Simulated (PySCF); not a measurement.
Species: C5H11NO.
Numbering: `[CH3:1][N:2]1[CH2:3][CH2:4][O:5][CH2:6][CH2:7]1` (hydrogens: H8, H9, H10 on C1; H11, H12 on C3; H13, H14 on C4; H15, H16 on C6; H17, H18 on C7)

Computed by this run: PBE0-D3(BJ)/def2-SVP geometry optimisation, gas phase in PySCF 2.14.0; density fitting, grid level 1; the optimiser is geomeTRIC in internal coordinates, started from a GFN2-xTB structure with every atom displaced at random (about 0.01 Å).

Step 1: E = -8884.4484 eV
```
atom  x, y, z in Å  |  force x, y, z in eV/Å
C1      1.7188    0.7113    1.0543    0.436  -0.386  -0.216
N2      0.4826    0.1838    0.5416    0.097   0.620   0.359
C3      0.5759   -1.0501   -0.1765   -0.554  -0.419  -0.230
C4     -0.8501   -1.5491   -0.4212    0.692   0.581   0.668
O5     -1.5068   -0.6276   -1.2428   -0.597   0.178   0.262
C6     -1.6732    0.5811   -0.5415    0.148   0.306   0.115
C7     -0.3105    1.1606   -0.1674   -0.060  -0.147  -0.345
H8      2.4109    1.0683    0.2460   -0.145   0.021   0.209
H9      2.2542   -0.1042    1.5877   -0.131   0.342  -0.034
H10     1.5499    1.5487    1.7610   -0.053  -0.220  -0.183
H11     1.1389   -1.7938    0.4082    0.079   0.031   0.045
H12     1.0360   -0.9791   -1.2021    0.141   0.183   0.414
H13    -1.3625   -1.6776    0.5722    0.118   0.037  -0.553
H14    -0.7851   -2.4909   -0.9327   -0.272  -0.846  -0.512
H15    -2.2193    1.3021   -1.1767    0.079  -0.251  -0.046
H16    -2.2768    0.4179    0.3738    0.007  -0.062   0.007
H17    -0.3984    2.0759    0.4436   -0.142  -0.092  -0.041
H18     0.1666    1.4452   -1.1353    0.157   0.124   0.082
```

Step 2: E = -8884.5550 eV
```
atom  x, y, z in Å  |  force x, y, z in eV/Å
C1      1.7296    0.7060    1.0424    0.077  -0.088  -0.112
N2      0.4779    0.1968    0.5559   -0.121   0.098   0.238
C3      0.5638   -1.0526   -0.1517   -0.226  -0.200  -0.385
C4     -0.8456   -1.5664   -0.4494    0.268   0.140   0.163
O5     -1.5523   -0.6245   -1.2114   -0.109  -0.028  -0.039
C6     -1.6732    0.5894   -0.5167    0.121   0.026  -0.026
C7     -0.3024    1.1632   -0.1820   -0.026  -0.090  -0.101
H8      2.4210    1.0482    0.2374   -0.036  -0.001  -0.011
H9      2.2591   -0.0749    1.6136   -0.066   0.046   0.004
H10     1.5512    1.5576    1.7160    0.018   0.037   0.018
H11     1.1271   -1.7901    0.4431   -0.031   0.021   0.029
H12     1.0793   -0.9381   -1.1361    0.125  -0.037   0.077
H13    -1.3645   -1.7260    0.5173   -0.013  -0.144  -0.003
H14    -0.8197   -2.5167   -1.0126   -0.004   0.190   0.053
H15    -2.2325    1.2830   -1.1623    0.012  -0.014  -0.013
H16    -2.2556    0.4397    0.4149    0.038   0.005   0.039
H17    -0.4070    2.0827    0.4151   -0.050   0.017   0.026
H18     0.1950    1.4452   -1.1414    0.023   0.024   0.042
```

Question: Estimate the geometry and energy of step 3. (The exact step hangs on the optimiser's Hessian estimate; all steps are aligned on step 2, rigid shifts and turns removed.)

Answer: E = -8884.5715 eV, largest force 0.175 eV/Å
```
atom  x, y, z in Å  |  force x, y, z in eV/Å
C1      1.7265    0.7019    1.0336    0.029   0.036  -0.053
N2      0.4668    0.1986    0.5665   -0.065  -0.027   0.145
C3      0.5587   -1.0522   -0.1473   -0.074  -0.014  -0.158
C4     -0.8412   -1.5630   -0.4507    0.071   0.008  -0.048
O5     -1.5621   -0.6238   -1.2045   -0.012  -0.035   0.022
C6     -1.6711    0.5924   -0.5140    0.003  -0.005  -0.035
C7     -0.3039    1.1638   -0.1815    0.004   0.001  -0.033
H8      2.4104    1.0233    0.2154    0.011  -0.006  -0.028
H9      2.2485   -0.0703    1.6181    0.000  -0.022   0.026
H10     1.5638    1.5686    1.6921    0.012   0.037   0.011
H11     1.1128   -1.7892    0.4560   -0.031   0.003   0.044
H12     1.1048   -0.9323   -1.1127    0.044  -0.045   0.003
H13    -1.3618   -1.7593    0.5071   -0.015  -0.057   0.042
H14    -0.8101   -2.4984   -1.0324    0.028   0.073   0.021
H15    -2.2322    1.2813   -1.1617   -0.008   0.027   0.003
H16    -2.2436    0.4486    0.4252    0.007   0.010   0.008
H17    -0.4211    2.0827    0.4155   -0.009   0.009   0.017
H18     0.2061    1.4496   -1.1324    0.005   0.007   0.014
```

The energy changes by -0.0164 eV. The first-order estimate −F·Δx gives -0.0239 eV and the mean of the old and new forces, exact on a quadratic surface, -0.0163 eV. The step makes an angle of 69° with the force vector and moves no atom by more than 0.035 Å.

The cost below is that of the whole optimisation. Time: 72 s wall; peak memory 0.65 GiB. Hardware: Intel Xeon at 2.60 GHz, one thread, no GPU (shared host).
